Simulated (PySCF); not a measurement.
Job file and geometry (Å, from PBE0-D3(BJ)/def2-SVP) of a spin–spin coupling run on SMILES N[CH2][GeH2][C](F)(F)F, C2H6F3GeN, B3LYP/pcJ-1 Ge:pcSseg-1 indirect spin-spin coupling, non-relativistic, gas phase (PySCF); density fitting, a coarse starting grid and PySCF grid level 2 are the driver's defaults:

```
$ OMP_NUM_THREADS=1 python probes_run.py task.json out

{"job": {"kind": "j", "xc": "B3LYP", "basis": "pcJ-1"}, "charge": 0, "multiplicity": 1}
N      1.770532     0.137835     0.965625
C      1.281857     0.566120    -0.328167
Ge    -0.289835    -0.436112    -0.978208
C     -1.752486    -0.029221     0.324101
F     -2.866731    -0.733828     0.106946
F     -1.361680    -0.290280     1.590445
F     -2.089202     1.269951     0.288148
H      2.059773    -0.837651     0.949613
H      1.046113     0.215661     1.676151
H      2.087515     0.502908    -1.076941
H      1.002635     1.631629    -0.284281
H     -0.048744    -1.953347    -0.875001
H     -0.833745    -0.060676    -2.368673
```

Problem. Write the output of this run.

Solution. 
```
coarse grid: 53632 points
cycle   1  E = -2510.7506481716  dE =  1.162e-01  |g| = 1.287e+00  |ddm| = 3.036e+00
cycle   2  E = -2510.4887978333  dE =  2.619e-01  |g| = 1.806e+00  |ddm| = 1.582e+00
cycle   3  E = -2510.9344951953  dE = -4.457e-01  |g| = 1.760e-01  |ddm| = 1.091e+00
cycle   4  E = -2510.9387401608  dE = -4.245e-03  |g| = 6.984e-02  |ddm| = 1.191e-01
cycle   5  E = -2510.9392238165  dE = -4.837e-04  |g| = 9.176e-03  |ddm| = 3.795e-02
cycle   6  E = -2510.9392369686  dE = -1.315e-05  |g| = 2.798e-03  |ddm| = 1.004e-02
cycle   7  E = -2510.9392380125  dE = -1.044e-06  |g| = 9.420e-04  |ddm| = 1.715e-03
final grid: 113496 points
cycle   8  E = -2510.9391569705  dE =  8.142e-08  |g| = 1.400e-03  |ddm| = 1.851e-03
cycle   9  E = -2510.9391565619  dE =  4.087e-07  |g| = 2.255e-03  |ddm| = 1.813e-03
cycle  10  E = -2510.9391572422  dE = -6.803e-07  |g| = 7.991e-05  |ddm| = 1.046e-03
cycle  11  E = -2510.9391572434  dE = -1.242e-09  |g| = 2.024e-05  |ddm| = 8.501e-05
cycle  12  E = -2510.9391572435  dE = -4.638e-11  |g| = 2.065e-06  |ddm| = 1.235e-05
converged SCF energy = -2510.9391572435

Indirect spin-spin couplings (Hz)
  i      j    bonds     total        FC       PSO       DSO        SD
  0 N    1 C    1     -3.081    -2.515     0.102    -0.104    -0.563
  0 N    3 C    3     -0.280    -0.278     0.006    -0.010     0.001
  0 N    4 F    4     -0.162    -0.381     0.082     0.121     0.016
  0 N    5 F    4      3.606     3.287     0.605    -0.083    -0.203
  0 N    7 H    1    -67.337   -63.955    -2.830    -0.316    -0.236
  0 N    8 H    1    -68.459   -65.341    -2.561    -0.338    -0.219
  0 N    9 H    2     -2.805    -2.548    -0.266     0.033    -0.025
  0 N   10 H    2     -2.971    -2.693    -0.270     0.016    -0.024
  0 N   11 H    3     -1.048    -1.077    -0.019     0.022     0.026
  0 N   12 H    3      1.690     1.444    -0.057     0.316    -0.012
  1 C    3 C    2      3.603     3.693    -0.110     0.020         -
  1 C    4 F    3      6.525     6.872     0.045    -0.465     0.073
  1 C    5 F    3     -1.791    -1.642    -0.223     0.079    -0.005
  1 C    6 F    3     -1.439    -1.462     0.011     0.048    -0.036
  1 C    7 H    2     -2.311    -2.578     0.425    -0.158         -
  1 C    8 H    2     -2.427    -2.681     0.354    -0.100         -
  1 C    9 H    1    147.533   145.578     0.725     1.230         -
  1 C   10 H    1    145.974   144.014     0.679     1.280         -
  1 C   11 H    2      6.567     7.067     0.018    -0.518         -
  1 C   12 H    2      9.113     9.749     0.043    -0.679         -
  3 C    4 F    1   -406.231  -378.737   -37.397     1.628     8.275
  3 C    5 F    1   -393.202  -373.430   -31.470     1.668    10.030
  3 C    6 F    1   -397.408  -373.069   -35.060     1.649     9.072
  3 C    8 H    4      0.214     0.133    -0.359     0.440         -
  3 C    9 H    3     10.235    10.506     0.168    -0.439         -
  3 C   10 H    3      0.027     0.037    -0.231     0.221         -
  3 C   11 H    2     10.497    10.840    -0.223    -0.120         -
  3 C   12 H    2     10.620    10.975    -0.210    -0.145         -
  4 F    5 F    2     84.756    26.173    -2.943     0.121    61.405
  4 F    6 F    2     77.405    27.487   -10.141     0.054    60.005
  4 F    7 H    5     -0.339     0.110     0.623    -1.007    -0.065
  4 F    9 H    4      6.003     6.468     1.161    -1.895     0.269
  4 F   10 H    4     -2.450    -1.647     0.660    -1.381    -0.082
  4 F   11 H    3     -2.727    -2.584     0.080    -0.001    -0.222
  4 F   12 H    3     -2.531    -2.376     0.236    -0.193    -0.197
  5 F    6 F    2     81.896    25.905    -6.173     0.192    61.971
  5 F    7 H    5     -1.131    -0.907    -0.645     0.343     0.078
  5 F    8 H    5     -0.623    -1.028    -3.095     3.022     0.478
  5 F    9 H    4      0.502     1.003     0.965    -1.349    -0.117
  5 F   10 H    4      0.218     0.204     0.040     0.097    -0.123
  5 F   11 H    3     -3.282    -3.088     0.135    -0.119    -0.211
  5 F   12 H    3     22.527    24.270     1.099    -2.982     0.140
  6 F    8 H    5      0.392    -0.072     0.059     0.559    -0.154
  6 F    9 H    4     -1.211    -0.782     0.818    -1.155    -0.092
  6 F   11 H    3     27.111    28.925     1.009    -2.971     0.148
  6 F   12 H    3     -3.276    -3.152     0.167    -0.071    -0.220
  7 H    8 H    2     -9.276   -10.437     4.628    -3.467         -
  7 H    9 H    3      3.371     2.958     0.736    -0.323         -
  7 H   10 H    3     18.956    18.664     3.462    -3.170         -
  7 H   11 H    4      0.750     0.103    -1.070     1.717         -
  7 H   12 H    4     -2.596    -0.648     0.937    -2.885         -
  8 H    9 H    3     19.231    18.943     3.418    -3.130         -
  8 H   10 H    3      3.625     3.161     0.461     0.003         -
  8 H   11 H    4     -0.339    -0.022     0.084    -0.401         -
  8 H   12 H    4     -2.722    -0.675     0.997    -3.043         -
  9 H   10 H    2    -16.382   -17.406     2.047    -1.023         -
  9 H   11 H    3     -1.501    -0.702     0.357    -1.156         -
  9 H   12 H    3     -1.996    -1.253     0.174    -0.916         -
 10 H   11 H    3      7.965    10.284     1.510    -3.828         -
 10 H   12 H    3     -1.842    -1.020     0.177    -0.999         -
 11 H   12 H    2     13.633    16.967     0.903    -4.237         -
```

Size and cost of the density-fitted run: 263 basis functions, 2.8 min wall time on 1 thread of an Arm Neoverse N1, shared host; peak memory 1.1 GiB.
